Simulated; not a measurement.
All-electron atom: W V in [Kr] 4d10 4f14 5s2 5p5 5d2 6s1 (not the ground configuration).

Calculated with a radial shooting solver on a logarithmic mesh with Libxc functionals: Dirac Kohn-Sham, PBEsol, spin-unpolarised, spherical densities, point nucleus; open shells fill j = l - 1/2 first.

Energy parts (eV):
part                       energy
total                  -439634.28
kinetic                 495425.86
electron-nucleus      -1094970.55
Hartree                 168580.37
exchange-correlation     -8669.97

Orbitals (lengths in bohr, moments of r in powers of bohr; <r^-3> diverges for s and p1/2; r(90%) holds 90 % of the orbital's charge):
orbital,occ.,eigenvalue (eV),r(90%),<1/r>,<r^-3>,<r^2>,small-component weight
1s1/2,2,-69425.32,0.0334,87.10,-,0.0004631,7.79e-02
2s1/2,2,-12016.52,0.120,21.19,-,0.007063,1.76e-02
2p1/2,2,-11493.35,0.106,21.15,-,0.005044,1.77e-02
2p3/2,4,-10141.19,0.116,17.77,16320,0.006244,1.60e-02
3s1/2,2,-2805.582,0.295,7.776,-,0.04615,5.81e-03
3p1/2,2,-2572.696,0.287,7.691,-,0.04234,5.75e-03
3p3/2,4,-2280.324,0.307,6.816,3691,0.04893,5.26e-03
3d3/2,4,-1888.306,0.280,6.710,638.3,0.03793,5.14e-03
3d5/2,6,-1824.705,0.286,6.504,542.9,0.03974,5.00e-03
4s1/2,2,-618.2140,0.646,3.269,-,0.2284,1.92e-03
4p1/2,2,-521.6881,0.662,3.158,-,0.2356,1.82e-03
4p3/2,4,-453.8602,0.710,2.853,856.4,0.2711,1.63e-03
4d3/2,4,-295.3612,0.757,2.638,129.8,0.2955,1.44e-03
4d5/2,6,-282.8627,0.774,2.565,108.0,0.3089,1.39e-03
5s1/2,2,-127.6281,1.51,1.284,-,1.241,4.42e-04
5p1/2,2,-98.3247,1.66,1.164,-,1.479,3.72e-04
5p3/2,3,-87.7478,1.79,1.063,132.5,1.716,3.25e-04
4f5/2,6,-84.3207,0.986,2.110,19.78,0.4439,9.89e-04
4f7/2,8,-82.0640,1.00,2.080,18.85,0.4576,9.67e-04
5d3/2,2,-48.0567,2.37,0.8089,12.60,2.886,1.94e-04
5d5/2,0,-46.8638,2.42,0.7892,10.44,3.014,1.87e-04
6s1/2,1,-40.3548,3.38,0.5416,-,6.364,1.04e-04

The highest occupied level is 6s1/2 at -40.355 eV. The configuration is held as typed, so some empty levels lie below it. Summed over all electrons, <r^2> = 34.91 bohr^2, which gives a Langevin (diamagnetic) susceptibility term of -27.6 x 10^-6 cm^3/mol.

The run behind this took 0.43 s of wall time on one thread (processor not recorded).
